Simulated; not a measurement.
`[GeH3][SiH]1CN1` + `[NH2][GeH3]` → `[GeH3][NH][GeH3]` + `C1N[SiH2]1`  (cleavage of the Ge–Si bond)

Isolated molecules relaxed with PBE0-D4/def2-TZVP; ΔE leaves out vibrations. CCSD(T)/CBS adds triple-zeta CCSD(T) − MP2 to the extrapolated MP2 energy (def2 sets, frozen cores). Functionals use def2-TZVPP. B3LYP here is the variant with VWN-RPA as its local correlation; programs differ in this. For Ge outer-core shells are correlated without core-valence functions, which leaves a few kJ/mol of doubt a bond. Scalar relativity is left out up to krypton.

```json
{"level": "PBE-D4", "ΔE (kcal/mol)": "7.2", "difference from CCSD(T)/CBS": "4.0"}
{"level": "r2SCAN-D4", "ΔE (kcal/mol)": "5.2", "difference from CCSD(T)/CBS": "2.0"}
{"level": "PBE0-D4", "ΔE (kcal/mol)": "6.1", "difference from CCSD(T)/CBS": "2.9"}
{"level": "B3LYP-D4", "ΔE (kcal/mol)": "4.0", "difference from CCSD(T)/CBS": "0.8"}
{"level": "ωB97X-V", "ΔE (kcal/mol)": "3.0", "difference from CCSD(T)/CBS": "-0.2"}
{"level": "ωB97M-V", "ΔE (kcal/mol)": "3.2", "difference from CCSD(T)/CBS": "0.0"}
{"level": "B2PLYP", "ΔE (kcal/mol)": "2.9", "difference from CCSD(T)/CBS": "-0.3"}
{"level": "r2SCAN", "ΔE (kcal/mol)": "5.2", "difference from CCSD(T)/CBS": "2.0"}
{"level": "HF/def2-TZVPP", "ΔE (kcal/mol)": "-0.8", "difference from CCSD(T)/CBS": "-4.0"}
{"level": "MP2/def2-TZVPP", "ΔE (kcal/mol)": "1.5", "difference from CCSD(T)/CBS": "-1.7"}
{"level": "SCS-MP2/def2-TZVPP", "ΔE (kcal/mol)": "0.5", "difference from CCSD(T)/CBS": "-2.7"}
{"level": "CCSD/def2-TZVPP", "ΔE (kcal/mol)": "2.1", "difference from CCSD(T)/CBS": "-1.1"}
{"level": "CCSD(T)/def2-TZVPP", "ΔE (kcal/mol)": "2.4", "difference from CCSD(T)/CBS": "-0.8"}
{"level": "SCS-MP2/def2-QZVPP", "ΔE (kcal/mol)": "0.8", "difference from CCSD(T)/CBS": "-2.4"}
{"level": "HF/CBS(def2)", "ΔE (kcal/mol)": "-1.0", "difference from CCSD(T)/CBS": "-4.2"}
{"level": "MP2/CBS(def2)", "ΔE (kcal/mol)": "2.2", "difference from CCSD(T)/CBS": "-1.0"}
{"level": "CCSD(T)/CBS", "ΔE (kcal/mol)": "3.2", "difference from CCSD(T)/CBS": "0"}
```

Largest T1 diagnostic among the species: 0.013.

From PBE to PBE0 (25 % exact exchange), in def2-TZVPP and without D4, ΔE moves by −1.2 kcal/mol. In def2-TZVPP, CCSD(T) changes the Hartree–Fock value by +3.2 kcal/mol (the triples alone add +0.4 kcal/mol) and MP2 changes it by +2.3 kcal/mol.

CCSD(T)/CBS has its own doubt, a few kJ/mol and more with outer-core shells, so smaller differences from it don't rank the levels.

Wall times of runs on species here (7 to 11 atoms): PBE-D4/def2-TZVPP single point (4 runs), 1.2 to 2.8 s each; B3LYP-D4/def2-TZVPP single point (4 runs), 1.9 to 5.5 s each; B97M-V/def2-TZVPP single point (3 runs), 4.7 to 8 s each; wB97M-V/def2-TZVPP single point (4 runs), 6 to 13 s each; PBE0-D4/def2-TZVP relaxation (4 runs), 9 to 56 s each; PBE0-D4/def2-TZVP vibrational analysis (3 runs), 38 to 94 s each. They ran on 2 to 4 threads of Arm Neoverse V1 (where recorded). Some hosts were shared, so the times are rough. The program was a development build.
